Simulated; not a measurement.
`NC#CC[SiH3]` and `NC#C[SiH2][SiH3]` differ in one atom or group.

PBE0-D4/def2-TZVP geometries, multiplicity 1. Each molecule was computed in one conformer, which needn't be the lowest.

```
                                                                                  property  `NC#CC[SiH3]`
                                                       HOMO–LUMO gap (PBE/def2-TZVPP) / eV           4.84
                                                     HOMO energy (ωB97M-V/def2-TZVPP) / eV          -8.40
                                                         LUMO energy (PBE/def2-TZVPP) / eV          -0.13
                                          size of the dipole moment (B3LYP/def2-TZVPP) / D           1.58
                                                        LUMO energy (PBE0/def2-TZVPP) / eV           0.66
ideal-gas entropy at 298 K and 1 bar (rigid rotor, harmonic PBE0-D4/def2-TZVP) / J/(mol·K)            351
```

Q: Give the same properties after the change, and the shifts. (Estimate.)

A: the program gave:
```tsv
property	`NC#C[SiH2][SiH3]`	shift
HOMO–LUMO gap (PBE/def2-TZVPP) / eV	4.54	-0.30
HOMO energy (ωB97M-V/def2-TZVPP) / eV	-8.84	-0.44
LUMO energy (PBE/def2-TZVPP) / eV	-0.93	-0.80
size of the dipole moment (B3LYP/def2-TZVPP) / D	3.00	1.42
LUMO energy (PBE0/def2-TZVPP) / eV	-0.03	-0.69
ideal-gas entropy at 298 K and 1 bar (rigid rotor, harmonic PBE0-D4/def2-TZVP) / J/(mol·K)	384	33
```

With PBE0 the HOMO falls by 0.48 eV and the LUMO falls by 0.69 eV, so the gap narrows by about 0.21 eV. PBE moves the HOMO by -0.50 eV and ωB97M-V by -0.44 eV. Dipoles are sizes alone; their direction can turn.

Positive LUMOs are unbound, so they and the gaps depend on the basis.

B3LYP here is the variant with VWN-RPA as its local correlation; programs differ in this.

Wall times of runs on species here (12 atoms): PBE0-D4/def2-TZVPP single point (2 runs), 2.5 to 3.3 s each; B97M-V/def2-TZVPP single point (2 runs), 6.5 to 9.5 s each; wB97M-V/def2-TZVPP single point (2 runs), 8 to 12 s each; PBE0-D4/def2-TZVP relaxation (2 runs), 25 to 99 s each; PBE0-D4/def2-TZVP vibrational analysis (2 runs), 2.2 to 2.7 min each. They ran on 4 threads of AMD EPYC 7B13 or Arm Neoverse V1. The hosts were shared with other jobs. The program was a development build.
